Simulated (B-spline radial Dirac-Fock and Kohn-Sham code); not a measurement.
**How the binding energies of Es³¹⁺ add up**

System: Es³¹⁺ in the configuration [Xe] 4f14; nuclear rms radius 5.8505 fm (A = 252).

Level of theory: multi-electron Dirac-Fock with separately optimised hole states, Breit and Lamb-shift corrections added in first order; a radial B-spline solver. Correlation energy is missing from these numbers. Energies are counted from the vacuum level.

All terms are in eV, carry their sign (relaxation lowers the binding energy) and add up to the binding energy; ⟨r⟩ is the mean radius of the orbital in the initial state.

| subshell | −ε (Koopmans) | relaxation | Gaunt | retardation | QED | binding energy | ⟨r⟩ (bohr) |
| --- | --- | --- | --- | --- | --- | --- | --- |
| K | 140391.1 | -95.91 | -690.64 | 67.51 | -333.71 | 139338.4 | 0.012 |
| L1 | 27926.9 | -51.23 | -87.89 | 7.09 | -58.04 | 27736.8 | 0.050 |
| L2 | 27007.9 | -57.58 | -146.45 | 12.94 | -6.79 | 26810.0 | 0.040 |
| L3 | 21452.2 | -49.95 | -88.94 | 22.05 | -8.07 | 21327.3 | 0.051 |
| M1 | 7971.3 | -23.82 | -18.44 | 1.59 | -13.63 | 7917.0 | 0.131 |
| M2 | 7552.1 | -25.54 | -30.17 | 2.17 | -2.01 | 7496.6 | 0.123 |
| M3 | 6232.3 | -21.60 | -17.91 | 4.66 | -2.25 | 6195.2 | 0.143 |
| M4 | 5585.1 | -25.34 | -13.64 | 1.41 | 0.89 | 5548.4 | 0.123 |
| M5 | 5331.1 | -24.08 | -9.77 | 1.54 | 0.28 | 5299.0 | 0.128 |
| N1 | 2799.9 | -6.44 | -4.85 | 0.45 | -3.76 | 2785.3 | 0.282 |
| N2 | 2604.5 | -6.68 | -7.81 | 0.57 | -0.47 | 2590.1 | 0.279 |
| N3 | 2238.7 | -5.06 | -4.35 | 1.24 | -0.56 | 2229.9 | 0.315 |
| N4 | 1930.4 | -5.54 | -2.82 | 0.28 | 0.27 | 1922.5 | 0.309 |
| N5 | 1864.0 | -5.09 | -1.85 | 0.32 | 0.12 | 1857.5 | 0.319 |
| N6 | 1462.6 | -6.08 | -0.56 | -0.02 | 0.27 | 1456.2 | 0.300 |
| N7 | 1444.3 | -5.82 | -0.10 | -0.01 | 0.21 | 1438.5 | 0.304 |
| O1 | 1261.1 | -0.78 | -1.56 | 0.15 | -1.16 | 1257.7 | 0.548 |
| O2 | 1169.5 | -0.82 | -2.35 | 0.17 | -0.13 | 1166.4 | 0.558 |
| O3 | 1057.0 | -0.59 | -1.35 | 0.40 | -0.16 | 1055.3 | 0.614 |

For the deepest level, K (1s), the Breit terms make up -0.447 % of the binding energy, QED -0.239 % and orbital relaxation -0.069 %.

Spin-orbit splittings: 2p 5482.7 eV, 3p 1301.4 eV, 3d 249.4 eV, 4p 360.2 eV, 4d 65.05 eV, 4f 17.70 eV, 5p 111.0 eV.

Going to the tabulated ground configuration of the next ion removes an electron from O3 (5p3/2), computed at 1055.3 eV. NIST lists 1060 ± 50 eV as the ionisation energy of this species (theoretical), +4.66 eV from the computed value, within the stated uncertainty.
